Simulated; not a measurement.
CH$_{5}$O$_{2}$Si, SMILES `C[SiH]([O])O` radical: the same geometry under several functionals.

```yaml
crystal:
  periodic: [false, false, false]
  atoms:
    - {symbol: C, position_ang: [0.244356, 1.230468, -0.090278]}
    - {symbol: Si, position_ang: [-0.272069, -0.516141, 0.245179]}
    - {symbol: O, position_ang: [0.027694, -0.967482, 1.805052]}
    - {symbol: O, position_ang: [0.447190, -1.433417, -0.906313]}
    - {symbol: H, position_ang: [-0.251138, 1.915089, 0.599469]}
    - {symbol: H, position_ang: [-0.014581, 1.504557, -1.115110]}
    - {symbol: H, position_ang: [1.325009, 1.334108, 0.027468]}
    - {symbol: H, position_ang: [-1.754218, -0.729272, 0.277110]}
    - {symbol: H, position_ang: [0.336356, -2.384209, -0.859574]}
basis:
  gaussian: {orbitals: def2-TZVPP}
magnetization: {spin_polarized: true, initial_magnetization: 1}
hamiltonian: {xc: {name: BLYP}, dispersion: d4}
output: {orbitals: {seedname: orbitals}}
```

```sh
$ dft run in.yaml --threads 4 --pin off --events-out ev --progress --plain --max-ram 10444MiB
```

Output, abridged:

```
Functional definition: BLYP
1065 factors; their error is unknown
mean field evaluation 1: about -13073.7826 eV, gradient 7.1e1 eV
mean field evaluation 2: about -13003.6006 eV, gradient 1.4e2 eV
mean field evaluation 4: about -13088.6824 eV, gradient 2.9e1 eV
mean field evaluation 8: about -13092.1976 eV, gradient 3.7e-1 eV
mean field evaluation 16: about -13092.1701 eV, gradient 4.3e-3 eV
mean field -13092.17013926 eV, -481.1283784262 hartree, gradient 1.1e-5 eV, S^2 0.753345; 4 other end points of the search recorded, 0 dependent functions left out
reference -13092.17047449 eV, -481.1283907458 hartree; 21, 20 occupied and 184, 185 virtual orbitals, 1065 factors
Total energy: -13092.51107023 eV, -481.1409074083 hartree
```

Run time 4.1 s (4 threads of an AMD EPYC 7B13 on a shared host); peak host memory 0.32 GiB.

With the line `hamiltonian: {xc: {name: wB97X-V}}` (abridged; 17 s):

```
Functional definition: wB97X-V
mean field evaluation 16: about -13090.4262 eV, gradient 1.5e-2 eV
mean field evaluation 32: about -13090.4262 eV, gradient 1.7e-5 eV
mean field -13090.42621059 eV, -481.0642902295 hartree, gradient 1.8e-5 eV, S^2 0.754277; 2 other end points of the search recorded, 0 dependent functions left out
Total energy: -13090.42620876 eV, -481.0642901625 hartree
```

Changing it to `hamiltonian: {xc: {name: B2PLYP}}` (abridged; 10 s):

```
Functional definition: B2PLYP
mean field evaluation 16: about -13080.0791 eV, gradient 3.4e-2 eV
mean field evaluation 32: about -13080.0791 eV, gradient 5.2e-5 eV
mean field -13080.07914452 eV, -480.6840425652 hartree, gradient 5.0e-6 eV, S^2 0.755653; 3 other end points of the search recorded, 0 dependent functions left out
8 core orbitals not correlated: weight in the atoms' cores, before any rotation towards them, 1.000 or more for the frozen orbitals, at most 0.000 for the correlated occupied ones
second order -23.80216353 eV of doubles, -0.00000000 eV of singles
Total energy: -13086.50588468 eV, -480.9202209096 hartree
```

With the line `hamiltonian: {xc: {name: LC-wPBE}}` (abridged; 6.5 s):

```
Functional definition: LC-wPBE
mean field evaluation 16: about -13087.8904 eV, gradient 1.4e-2 eV
mean field evaluation 32: about -13087.8905 eV, gradient 5.1e-5 eV
mean field -13087.89046036 eV, -480.9711031276 hartree, gradient 1.9e-5 eV, S^2 0.754154; 2 other end points of the search recorded, 0 dependent functions left out
Total energy: -13087.89046037 eV, -480.9711031278 hartree
```

The same input with `hamiltonian: {xc: {name: CAM-B3LYP}, dispersion: d4}` (abridged; 8 s):

```
Functional definition: CAM-B3LYP
mean field evaluation 16: about -13091.7858 eV, gradient 4.8e-3 eV
mean field evaluation 32: about -13091.7858 eV, gradient 2.5e-5 eV
mean field -13091.78582071 eV, -481.1142549798 hartree, gradient 1.1e-5 eV, S^2 0.754584; 2 other end points of the search recorded, 0 dependent functions left out
Total energy: -13091.91356272 eV, -481.1189494122 hartree
```

With the line `hamiltonian: {xc: lda}` (abridged; 3 s):

```
Functional definition: SPW92
mean field evaluation 16: about -13021.7853 eV, gradient 7.9e-4 eV
mean field -13021.78526106 eV, -478.5417818607 hartree, gradient 2.9e-5 eV, S^2 0.752930; 5 other end points of the search recorded, 0 dependent functions left out
Total energy: -13021.78529656 eV, -478.5417831657 hartree
```
